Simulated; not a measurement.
The cluster SiC4, relaxed as a triplet with UKS r2SCAN-D4/def2-SVP, starting from the r2SCAN-D4/def2-SVP geometry of the neutral singlet. Force threshold 0.02 eV/Å.

The charge 0 triplet is spin-contaminated (final ⟨S²⟩ up to 2.19, 2.00 for a pure state). The relaxation made no stability test and no search for a lower SCF solution. At r2SCAN-D4/def2-SVP a singlet of charge 0 lies 1.67 eV below the triplet, each at its own geometry. The structure comes from a short search, and lower isomers may exist.

Start:

```xyz
5

Si   -1.7932    1.3402   -1.8707
C    -0.7441    0.5526   -0.7754
C     0.0447   -0.0358    0.0476
C     0.8483   -0.6342    0.8855
C     1.6444   -1.2228    1.7130
```

```json
{"step": "1", "energy (eV)": "-12007.9444", "largest force component (eV/Å)": "3.141", "SCF passes": "80"}
{"step": "2", "energy (eV)": "-12008.0319", "largest force component (eV/Å)": "1.175", "SCF passes": "56"}
{"step": "3", "energy (eV)": "-12008.0553", "largest force component (eV/Å)": "0.146", "SCF passes": "60"}
{"step": "4", "energy (eV)": "-12008.0556", "largest force component (eV/Å)": "0.027", "SCF passes": "58"}
{"step": "5", "energy (eV)": "-12008.0556", "largest force component (eV/Å)": "0.004", "SCF passes": "31"}
```

Force components are those of the run's own axes.

End:

```xyz
5

Si   -1.815    1.355   -1.893
C    -0.733    0.546   -0.764
C     0.046   -0.036    0.049
C     0.867   -0.648    0.905
C     1.634   -1.217    1.703
```

By distances, no bond broke or formed. The bond that changes most is Si1–C2, from 1.71 to 1.76 Å (atoms count from 1).

No frequencies were taken in this run, so the end may be a saddle point.

Hardware: 4 threads of Intel Xeon 6975P-C on a shared host. Wall time 8.5 s.
